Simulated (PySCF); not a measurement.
Field gradients from PBE0/pcSseg-1 densities (PySCF, non-relativistic) at GFN2-xTB geometries, isolated species, one conformer each; χzz is the principal value of largest magnitude, with Q(14N) = 0.02044 b. Where η is near 1, a small change in the tensor can flip the sign of χzz. GFN2-xTB bond lengths can be off by several hundredths of an ångström, more for odd bonds, and the gradients follow them. The basis is small and wasn't made for field gradients, so the couplings can be 20 % off.

Task: Rank these 14N sites by the size of the quadrupole coupling, smallest first.
A. The nitrogen bridging silicon atoms of `C/C=C\[Si@@H]1C=C[SiH2]N1`
B. N4 (pyridine-type nitrogen) in `[CH3:1][CH2:2][n:3]1[n:4][c:5]([F:6])[cH:7][c:8]1[F:9]`
C. N10 (primary amine nitrogen) in `[CH3:1][C:2]([CH3:3])([CH3:4])/[N:5]=[CH:6]/[C:7]#[C:8][CH2:9][NH2:10]`
D. N5 (pyrrole-type nitrogen) in `[CH3:1][NH:2][Si@H:3]([NH2:4])[n:5]1[cH:6][n:7][cH:8][c:9]1[F:10]`
E. N3 (nitrogen bonded to 2 C and N) in `[CH:1]1=[N:2][N:3]([CH:4]2[CH2:5][CH2:6][CH2:7][CH2:8]2)[CH2:9][CH2:10]1`
F. N1 (imine nitrogen) in `[H]/[N:1]=[CH:2]\[C@@H:3]1[CH2:4][CH:5]=[C:6]([CH2:7][NH2:8])[CH2:9][CH2:10]1`

Result: D (1.852 MHz), A (3.791 MHz), B (4.459 MHz), F (5.043 MHz), C (5.667 MHz), E (6.605 MHz).

All sites together:

```
nucleus                                                                                                           site  Vzz (au)     η  χzz (MHz)
    14N  N3 (nitrogen bonded to 2 C and N) in [CH:1]1=[N:2][N:3]([CH:4]2[CH2:5][CH2:6][CH2:7][CH2:8]2)[CH2:9][CH2:10]1    -1.375  0.30     -6.605
    14N         N10 (primary amine nitrogen) in [CH3:1][C:2]([CH3:3])([CH3:4])/[N:5]=[CH:6]/[C:7]#[C:8][CH2:9][NH2:10]    -1.180  0.22     -5.667
    14N                                               the nitrogen bridging silicon atoms of C/C=C\[Si@@H]1C=C[SiH2]N1    -0.789  0.35     -3.791
    14N           N1 (imine nitrogen) in [H]/[N:1]=[CH:2]\[C@@H:3]1[CH2:4][CH:5]=[C:6]([CH2:7][NH2:8])[CH2:9][CH2:10]1    -1.050  0.38     -5.043
    14N                N5 (pyrrole-type nitrogen) in [CH3:1][NH:2][Si@H:3]([NH2:4])[n:5]1[cH:6][n:7][cH:8][c:9]1[F:10]     0.386  0.97      1.852
    14N                          N4 (pyridine-type nitrogen) in [CH3:1][CH2:2][n:3]1[n:4][c:5]([F:6])[cH:7][c:8]1[F:9]     0.928  0.89      4.459
```

Timing: 6 timed runs behind this (PBE0/pcSseg-1 NMR shielding; inputs of 15 to 24 atoms) needed 22 s to 1.7 min of wall time each (median 42 s), on one thread of various AMD EPYC and Arm Neoverse processors (where recorded). Some hosts were shared, so the times are rough.
